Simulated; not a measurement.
A nudged elastic band was laid between two geometries of CH₄N₂Si (8 atoms, charge 0, multiplicity 1).

Theory: RKS PBE0-D4/cc-pVDZ.

- movable images: 5
- climbing image: yes
- spring: 5.0 eV/Å²
- optimiser: quadratic models (default)
- start path: through a guess of the saddle point
- force threshold: 0.05 eV/Å
- iteration limit: 60
- end points: relaxed

First end point:

```xyz
8
Properties=species:S:1:pos:R:3
N -0.399 1.584 -0.151
C 0.107 0.349 0.044
N 1.280 -0.051 0.417
Si 0.132 -1.440 0.205
H 0.272 2.343 -0.234
H -1.244 1.669 -0.697
H 0.277 -2.324 -0.988
H -0.423 -2.130 1.405
```

Last end point:

```xyz
8
Properties=species:S:1:pos:R:3
N -0.927 1.703 -0.456
C -0.316 0.635 -0.161
N 0.957 0.359 0.255
Si 0.111 -1.172 0.154
H 1.734 0.991 0.425
H -1.891 1.494 -0.728
H 0.524 -2.125 -0.922
H -0.192 -1.884 1.433
```

Q: What changes between the two ends?

A: Bonds broken: N1–H5. Bonds formed: N3–H5.

Q: Give the energies along the band, and the barrier.

A: It converged. The highest image is number 3 of 0 to 6, 2.40 eV above the first end and 2.17 eV above the last; the last end lies 0.23 eV above the first. Neighbouring images differ by up to 1.4 eV, so the band resolves the path poorly. A vibrational analysis at the climbing image gives one clearly imaginary mode, 1887i cm⁻¹: a first-order saddle point. The orbitals stay closed-shell, which can raise the energy where a bond breaks towards radicals; this wasn't checked here.

| image | path coordinate (Å) | energy (eV) | N1–H5 (Å) | N3–H5 (Å) |
| --- | --- | --- | --- | --- |
| 0 | 0.00 | 0.00 | 1.02 | 2.68 |
| 1 | 0.51 | 0.15 | 1.01 | 2.38 |
| 2 | 1.02 | 1.00 | 1.06 | 1.86 |
| 3 | 1.53 | 2.40 | 1.41 | 1.33 |
| 4 | 2.03 | 1.35 | 1.93 | 1.05 |
| 5 | 2.53 | 0.49 | 2.47 | 1.02 |
| 6 | 3.04 | 0.23 | 2.89 | 1.02 |

Q: What is the geometry of the highest image?

A: 
```xyz
8
Properties=species:S:1:pos:R:3
N -0.512 1.645 -0.332
C -0.310 0.370 -0.141
N 0.967 0.204 0.289
Si 0.178 -1.359 0.196
H 0.819 1.513 0.113
H -1.391 2.036 -0.656
H 0.503 -2.324 -0.902
H -0.254 -2.083 1.433
```

The run took 2.4 min on 1 CPU thread of a shared host.
